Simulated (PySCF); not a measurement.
C₆H₆N (SMILES Nc1c[c]ccc1), doublet, at a GFN2-xTB geometry. Base run: PySCF with PBE0/6-31G.

Geometry (Å):
```xyz
13

N      2.2585     0.3045     0.0946
C      0.8943     0.1112    -0.0003
C      0.3803    -1.0394    -0.6218
C     -0.9671    -1.2153    -0.6212
C     -1.8785    -0.3625    -0.0701
C     -1.3659     0.7823     0.5381
C     -0.0048     1.0115     0.5718
H      2.5632     1.2516     0.2547
H      2.8269    -0.2093    -0.5594
H      1.0561    -1.7480    -1.0789
H     -2.9405    -0.5486    -0.0958
H     -2.0441     1.4940     0.9874
H      0.3794     1.9013     1.0513
```
Charge 0, spin multiplicity 2.
Orbitals are unrestricted.
All else is at PySCF's defaults.
Base energy -286.50664 Eh.

Variants of this job, named by their change:

```
change                                                           ΔE vs base (eV)  <S^2>  SCF cycles  dipole (D)        outcome
---------------------------------------------------------------  ---------------  -----  ----------  ----------  -------------
base                                                                        0.00  0.761          13        2.39      converged
charge = 0; multiplicity = 4; reference = restricted open-shell             4.19  3.750          22        3.33      converged
reference = restricted open-shell                                           0.03  0.750          10        2.40      converged
charge = 1; multiplicity = 3                                                7.78  2.014          15           -      converged
charge = 1; multiplicity = 1                                                8.66  0.000          15           -      converged
charge = 1; multiplicity = 3; reference = restricted open-shell             7.84  2.000          12           -      converged
charge = 0; multiplicity = 4                                                4.09  3.778          19        3.28      converged
charge = 0; multiplicity = 6                                                8.36  8.759          14        3.42      converged
charge = 2; multiplicity = 2                                                   -      -          50           -  not converged
charge = -1; multiplicity = 1                                               0.52  0.000          13           -      converged
```

Open shells are given as the SCF converged; they aren't shown to be the lowest states, and a large step between rows can be another state.

All states are at the same geometry, so the differences are vertical. Another spin state of an ion may lie lower. Anions depend strongly on diffuse functions, and one that lies above the neutral species isn't bound at this level. A row whose <S^2> is well above S(S+1) is a mixture of spin states.
